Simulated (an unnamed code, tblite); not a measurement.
Cost and result up the ladder for CoCl tetrafluorophthalocyanine (C32H12ClCoF4N8) (58 atoms). Total charge 0; singlet. Geometry: PBE-D4/def2-SVP.

Cartesian coordinates in Å:
```
F -6.3931 -4.2740 -1.3603
C -5.4142 -3.6243 -0.7077
C -5.4091 -3.6771 0.7049
C -4.4109 -3.0154 1.4286
C -3.4356 -2.3151 0.7022
C -3.4595 -2.2770 -0.7067
C -4.4518 -2.9303 -1.4486
C -2.3179 -1.4684 -1.1140
N -2.0381 -1.2382 -2.3841
C -1.0037 -0.5020 -2.7445
N -0.0838 0.1276 -1.9167
C 0.8394 0.7509 -2.7389
N 1.9036 1.4453 -2.3787
C 2.2208 1.6212 -1.1098
N 1.5407 1.1504 0.0054
C 2.2616 1.5513 1.1175
N 1.9939 1.3033 2.3868
C 0.9428 0.5917 2.7483
N -0.0132 0.0153 1.9227
C -0.9006 -0.6608 2.7427
N -1.9517 -1.3744 2.3817
C -2.2814 -1.5319 1.1135
N -1.6366 -1.0092 0.0005
C -0.5304 -0.4797 4.1402
C -1.1190 -0.9338 5.3273
C -0.4794 -0.5559 6.5125
F -0.9932 -0.9609 7.6864
C 0.6905 0.2374 6.5380
C 1.2621 0.6838 5.3414
C 0.6350 0.3132 4.1419
C 3.4177 2.3385 0.7092
C 4.4191 2.9784 1.4505
C 5.3898 3.6602 0.7091
F 6.3796 4.2938 1.3610
C 5.3819 3.7170 -0.7034
C 4.3713 3.0736 -1.4262
C 3.3896 2.3827 -0.6994
C 0.4806 0.5531 -4.1372
C 1.0733 1.0012 -5.3246
C 0.4404 0.6131 -6.5101
F 0.9602 1.0091 -7.6845
C -0.7285 -0.1816 -6.5355
C -1.3074 -0.6171 -5.3385
C -0.6855 -0.2387 -4.1387
H -6.2036 -4.2473 1.2072
H -4.3833 -3.0401 2.5273
H -4.4788 -2.9065 -2.5463
H -2.0268 -1.5520 5.3363
H 1.1288 0.4869 7.5148
H 2.1713 1.3016 5.3327
H 4.4494 2.9499 2.5480
H 6.1847 4.2751 -1.2062
H 4.3413 3.1019 -2.5247
H 1.9815 1.6185 -5.3336
H -1.1598 -0.4417 -7.5128
H -2.2161 -1.2358 -5.3296
Co 0.0211 -0.0311 -0.0013
Cl 1.2410 -1.8261 -0.0762
```

The unnamed code on 4 threads of AMD EPYC 7R13 on a shared host and a share (37 GiB) of an NVIDIA H100 80GB HBM3; xTB runs through tblite. Times are rough, summed over both states, and most runs start from the orbitals of an earlier one. No level here is sound enough to serve as a yardstick. The other state is a triplet at its own geometry.

The xTB rows come from tblite. Single mean-field runs in def2-SVP are fitted with def2-universal-jkfit. HOMO above LUMO, or a gap near zero within one spin, warns that the state may not be the lowest or that an electron is smeared out.

Run but left out: HF/def2-SVP (singlet: restricted singlet, unstable towards broken spin symmetry); LC-ωPBE/def2-SVP (triplet: ⟨S²⟩ 2.74, where a pure state has 2.00).

xTB has no spin-polarisation term.

```json
{"level": "GFN1-xTB", "functions": "218"}
{"level": "GFN2-xTB", "functions": "206"}
{"level": "r2SCAN-D4/def2-SVP (with forces)", "functions": "725", "wall time": "73 s"}
{"level": "PBE0-D4/def2-SVP", "functions": "725", "wall time": "80 s"}
{"level": "PBE-D4/def2-SVP (with forces)", "functions": "725", "wall time": "81 s"}
```

Problem. Estimate what each level gives for the triplet − singlet (eV).

Solution. 
| level | triplet − singlet (eV) | remarks |
| --- | --- | --- |
| GFN1-xTB | 0.84 | – |
| GFN2-xTB | 0.82 | – |
| r2SCAN-D4/def2-SVP (with forces) | 0.19 | restricted SCF unstable in HF (singlet) |
| PBE0-D4/def2-SVP | 0.08 | restricted SCF unstable in HF (singlet) |
| PBE-D4/def2-SVP (with forces) | 0.26 | gap within one spin near zero (triplet), restricted SCF unstable in HF (singlet) |
